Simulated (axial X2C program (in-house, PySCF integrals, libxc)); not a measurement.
**Worked dissociation energy of BAt⁺: CCSD(T), scalar-relativistic**

Computed with an in-house relativistic program for diatomic molecules. Spin-free means the one-electron spin-free X2C Hamiltonian. Basis: At dyall-cv3z [12s14p10d5f1g], B dyall-v3z [7s6p2d1f] (cores contracted in-house); Gaussian nuclei, density fitting, unrestricted open shells. Masses: At 209.987 u, B 11.009 u.

Molecular state: M_S = 1/2, Λ = 0 (beyond evenly filled blocks: σα).

Correlated methods: 9 electrons correlated (number of frozen shells: At 5 s, 4 p, 3 d, 1 f; B 1 s), 211 virtual spin orbitals or spinors in MP2, 90 natural virtuals in coupled cluster.

- E(At) (2M_S = 1, M_L = 0): -22867.595559 hartree
- E(B+) (2M_S = 0, M_L = 0): -24.304536 hartree
- E(BAt⁺) at Re: -22891.992841 hartree
- ωe: 712.8 cm⁻¹

Work out De and D0.

De = -22867.595559 + (-24.304536) − (-22891.992841) = 0.09275 hartree = 2.524 eV. The zero-point energy is ωe/2 = 356 cm⁻¹ = 0.044 eV, so D0 = 2.480 eV.

One determinant describes the state; a PBE0 search over occupations chose it and may have missed a lower one. De is counted from the lowest determinant-based energies of the atoms at the same level, without counterpoise correction. Coupled cluster ran in a truncated set of natural virtual spinors; the MP2 energy of the rest was added. (T) has no such correction and the atoms are truncated less, which lowers De at CCSD(T) by a hundredth of an eV or more. With the outer-core shells frozen, correlated bond lengths of heavy atoms tend to come out a few hundredths of an ångström too long. Spin-free De lacks the spin–orbit lowering of the heavy p-block atom, a tenth of an eV or more for 4p and 5p, up to an eV for 6p and one to two eV for 7p atoms, less what an open-shell molecule gains itself.

Each atomic determinant is the lowest at this level and need not be a pure term. Totals compare only within one Hamiltonian and basis.

The calculation behind this (2 atoms in its input) took 21 s of wall time on one thread of Intel Xeon Platinum 8581C (Emerald Rapids). The host was shared, so the time is rough.
